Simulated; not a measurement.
Task: These are the eigenvalues of the occupied orbitals of an atom or ion with whole-number occupations (Ry). All-electron calculation, scalar-relativistic Kohn-Sham, PBEsol, spin-polarised, spherical densities, finite nucleus; Fermi nuclear charge, rms radius of each element as measured or else 0.836 A^(1/3) + 0.57 fm. Program: a radial shooting solver on a logarithmic mesh with Libxc functionals.

orbital  eigenvalue
1s up     -9223.857
1s down   -9223.842
2s up     -1754.439
2s down   -1754.430
2p up     -1443.805
2p down   -1443.792
3s up     -455.0891
3s down   -455.0469
3p up     -369.4819
3p down   -369.4374
3d up     -298.5487
3d down   -298.5119
4s up     -125.4768
4s down   -125.4407
4p up     -97.51925
4p down   -97.48509
4d up     -70.56906
4d down   -70.53152
4f up     -42.48096
4f down   -42.43186
5s up     -35.87498
5s down   -35.73361
5p up     -27.02275
5p down   -26.85055
5d up     -17.96969
5d down   -17.75262
6s up     -12.68903
6s down   -12.29947
6p up     -10.08004
5f up      -9.45908

Which element is it, and in what charge state? The configuration may be excited. Open shells, if any, are filled with parallel spins first.

Result: Z = 95, americium, charge +9: Am9+ in [Hg] 5f3 6p3. The list shows which subshells hold electrons but not how many an open one holds; the 1s level, -4611.9 hartree, gives Z - s = 96.0 by -(Z - s)^2/2, which with screening and relativity narrows Z to a few neighbours, and the depths of the outer levels then fix element, charge and occupations together.

Cost: the run behind this took 0.29 s (wall time) on one thread (processor not recorded).
